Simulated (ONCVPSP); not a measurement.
**LDA (Perdew-Wang 92) ONCV dataset for zinc, non-relativistic all-electron reference.**

zinc (Zn), optimised norm-conserving Vanderbilt (ONCV), made with ONCVPSP 4.0.1 (LDA (Perdew-Wang 92), non-relativistic). Core [Ar], reference 3d10 (charge +2). Waves: s scattering state at 0.39 Ha: rc 0.95 bohr, ncon 3, nbas 7, qcut 7.1 1/bohr, 2 projectors, debl 0.7 Ha; p scattering state at 0.29 Ha: rc 1.20 bohr, ncon 4, nbas 9, qcut 7.8 1/bohr, 2 projectors, debl 3.1 Ha; 3d: rc 1.15 bohr, ncon 5, nbas 9, qcut 15.6 1/bohr, 2 projectors, debl 1.2 Ha. Local part: polynomial inside 0.75 bohr (lpopt 2, dvloc0 2 Ha). Core correction: none.

All-electron outer shells of the reference configuration (LDA (PZ), non-relativistic, ld1.x):

```tsv
shell	level (eV)	outermost node (bohr)	outermost maximum (bohr)
3d	-31.45	–	0.56
```

Does the generator finish with these settings?

No. ONCVPSP 4.0.1 stopped with "ERROR pspot: first pseudo wave function has node, program will stop": the optimised pseudo-wave of the first projector has a node, so the radial equation cannot be inverted for a potential. It happened in the s channel.

Cost: the ONCVPSP run behind this lasted 0.25 s of wall time on one thread (processor not recorded).
